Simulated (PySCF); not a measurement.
**CH5NO2Zn2**

The system: CH5NO2Zn2, a small molecule; neutral, singlet. The structure, one conformer, was relaxed in the gas phase by PBE0-D3(BJ)/def2-SVP. No frequency run checks that it is a minimum.

SMILES: C[NH][Zn][O][Zn][OH]

```xyz
11

O    -0.911    3.210   -3.588
Zn   -0.706    2.511   -1.975
O    -0.427    1.814   -0.396
Zn    0.082    0.194    0.055
N     0.716   -1.409    0.611
C     0.553   -1.918    1.951
H    -1.578    3.902   -3.633
H     0.736   -2.160   -0.071
H     0.643   -1.105    2.690
H     1.343   -2.648    2.209
H    -0.418   -2.420    2.156
```
(Å; atoms numbered from 1)

Shieldings: GIAO PBE0/pcSseg-1. Shifts are against computed references at the same level: C TMS (σ 184.4 ppm), H TMS (σ 31.27 ppm). Core levels by delta-SCF with SCAN, pcX-2 on the ionised atom and pcseg-1 elsewhere, spin-free X2C; from the vacuum level, for chosen atoms.

(1) Give the NMR and core-level values of the distinct atoms.

(2) Which of O1, O3 holds its core electrons tightest, and by how much against the loosest?

(3) By CAM-B3LYP/def2-SVPD (TDDFT singlets, Tamm-Dancoff triplets, ionisation by delta-SCF), where does absorption start, and what does vertical ionisation take?

Answers

(1) 
| atoms | bonded to | σ (ppm) | δ (ppm) | core level (eV) |
| --- | --- | --- | --- | --- |
| O1 | 1 Zn + 1 H | 372.6 | - | 1s 537.37 |
| Zn2 | 2 O | 1568.4 | - | - |
| O3 | 2 Zn | 394.5 | - | 1s 536.11 |
| Zn4 | 1 N + 1 O | 1561.1 | - | - |
| N5 | 1 C + 1 Zn + 1 H | 271.7 | - | 1s 403.77 |
| C6 | 1 N + 3 H | 146.9 | 37.5 | 1s 291.24 |
| H7 | 1 O | 31.63 | -0.36 | - |
| H8 | 1 N | 32.12 | -0.85 | - |
| H9 H10 H11 | 1 C | 28.28 | 2.99 | - |

Values are those of this one static structure, with the three H of a rotating XH3 group averaged; atoms that internal rotation interchanges would show their mean in an NMR spectrum.

The core-hole state of O1 is spin-contaminated (⟨S²⟩ 0.83 against 0.75 for a pure doublet), so that value and differences from it are less sure.

(2) O1 (bonded to 1 Zn + 1 H), by 1.26 eV over O3 (bonded to 2 Zn).

(3) The lowest singlet lies at 4.24 eV (f 0.016), the strongest of the first 6 at 6.02 eV (f 0.041), the lowest triplet at 3.89 eV; vertical ionisation takes 8.41 eV.
